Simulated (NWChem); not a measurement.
AlNH₄F₂; SMILES of its parts N.[F][AlH][F]

```xyz
8

Al    -0.2957    -0.0036     0.4464
H     -0.3426     0.3054     1.9985
F     -0.8084     1.1932    -0.6182
F     -0.6075    -1.5766    -0.0607
N      1.6651     0.0286    -0.1000
H      1.8966    -0.8812    -0.5040
H      2.3314     0.2268     0.6471
H      1.7796     0.7360    -0.8287
```
Atoms are numbered in this order, from 1.

All runs: NWChem. Pople sets run with spherical d functions. Coordinates come from a PBE0/def2-SVP optimisation. B3LYP is NWChem's, with the RPA form of VWN correlation. Atomic charges in e: unrestrained fits to the electrostatic potential beside Mulliken populations; buried atoms are poorly determined by the fit.

For level Hartree-Fock/6-31G*:

- ESP Al1 = 1.15
- Mulliken Al1 = 1.29
- Mulliken F3 = -0.63
- Mulliken F4 = -0.63
- ESP N5 = -0.71
- Mulliken N5 = -1.11

**Question.** Estimate the same quantities for level B3LYP/def2-SVP.

**Answer.** The ESP Al1 comes out as 1.01, the Mulliken Al1 is 0.84 and the Mulliken F3 comes out as -0.43. The Mulliken F4 is -0.43 and the ESP N5 is -0.54. The Mulliken N5 is -0.21.
